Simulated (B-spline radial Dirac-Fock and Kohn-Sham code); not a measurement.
Elastic scattering of 104 keV electrons by atomic plutonium

These are calculated numbers from a radial B-spline solver; the model is relativistic (Dirac) partial waves in the static field of the Dirac-Fock atom with Furness-McCarthy exchange, without polarisation or absorption potentials.

| θ (°) | dσ/dΩ (a₀²/sr) | Sherman function |
| --- | --- | --- |
| 0 | 1430 | 0.000 |
| 0.5 | 602 | 0.000 |
| 1 | 214 | 0.000 |
| 2 | 45.5 | 0.000 |
| 4 | 6.14 | 0.000 |
| 8 | 0.686 | 0.000 |
| 12 | 0.182 | 0.000 |
| 16 | 0.0684 | 0.002 |
| 24 | 0.0162 | 0.014 |
| 32 | 0.00591 | 0.038 |
| 45 | 0.00189 | 0.063 |
| 60 | 0.000820 | 0.004 |
| 75 | 0.000473 | -0.143 |
| 90 | 0.000317 | -0.317 |
| 105 | 0.000235 | -0.459 |
| 120 | 0.000187 | -0.526 |
| 135 | 0.000160 | -0.500 |
| 150 | 0.000143 | -0.387 |
| 165 | 0.000135 | -0.210 |
| 180 | 0.000132 | 0.000 |

**Question.** What integrated cross sections go with this distribution?

**Answer.** The total elastic cross section is 1.08 a₀², the first transport cross section 0.00664 a₀² and the second, weighted with (3/2) sin²θ, 0.0140 a₀². The mean deflection is ⟨1 − cos θ⟩ = 0.00617, and 0.12 % of the collisions scatter beyond 90°.
